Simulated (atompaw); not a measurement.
Scattering properties, PAW (atompaw) potential for tellurium

tellurium, PAW, made with atompaw 4.2.0.5 (PBE, scalar-relativistic). Core [Ar] 3d10, reference 4s2 4p6 4d10 5s2 5p3 (charge +1). Waves: 4s (bound): rc 1.30 bohr; 5s (bound): rc 1.50 bohr; 4p (bound): rc 1.50 bohr; 5p (bound): rc 1.50 bohr; 4d (bound): rc 1.50 bohr; 4d channel at -1.05 Ry: rc 1.50 bohr. Local part: vpsmatchnc scheme with l = 3 at 1 Ry, radius 1.20 bohr. Core correction: smooth core density matched at 1.30 bohr. Augmentation charge: sinc compensation charge, radius 1.10 bohr; PAW radius 1.50 bohr; waves and projectors: modrrkj vanderbiltortho.

The phase is arctan(r·u′/u) with u = r·R(r), unwrapped; energies in Ry, scanned from -15 to 5 Ry. A pole is an energy at which the radial function vanishes at the test radius. The pseudo phase is shifted by a multiple of π to meet the all-electron one at the reference energy, and phase errors are pseudo minus all-electron; the curves can meet again beyond the range given. Levels narrower than the energy grid can be missing from the lists of poles.

Q: For each channel, where are the poles, and over which energies does the pseudopotential scatter like the atom?

A:

```
channel  radius (bohr)  reference energy (Ry)  poles, all-electron  poles, pseudo  unbroken range about the reference energy with phases within 0.05 rad  phase error 1 Ry above the reference energy (rad)
      s           1.51                  -1.72               -12.40         -12.40                                                        the whole range                                             -0.001
      p           1.51                  -1.01                -8.48   -8.62, -8.37                                                             above -8.4                                             +0.001
      d           1.51                  -3.72                -2.46   -6.55, -2.46                                                            -6.3 to 4.5                                             +0.000
```

Note: ghost states, extra bound levels that the all-electron valence spectrum of the same l lacks: s at -244.5 eV, p at -116.0 eV, d at -89.4 eV. A true bound ghost makes a file unfit for plane-wave use.

Phases in the d channel:

```
E (Ry)  all-electron  pseudo
-15.00         1.383   4.524
-14.04         1.375   4.515
-13.08         1.365   4.505
-12.12         1.354   4.494
-11.16         1.340   4.480
-10.20         1.323   4.462
 -9.24         1.301   4.439
 -8.28         1.271   4.407
 -7.32         1.225   4.352
 -6.36         1.141   1.192
 -5.40         0.935   0.946
 -4.44        -0.054  -0.049
 -3.48        -1.303  -1.303
 -2.52        -1.562  -1.562
 -1.56        -1.666  -1.666
 -0.60        -1.733  -1.733
  0.36        -1.791  -1.790
  1.32        -1.851  -1.849
  2.28        -1.923  -1.918
  3.24        -2.026  -2.012
  4.20        -2.190  -2.153
```

The atompaw run behind this took 2.4 s (wall time) on one thread (processor not recorded).
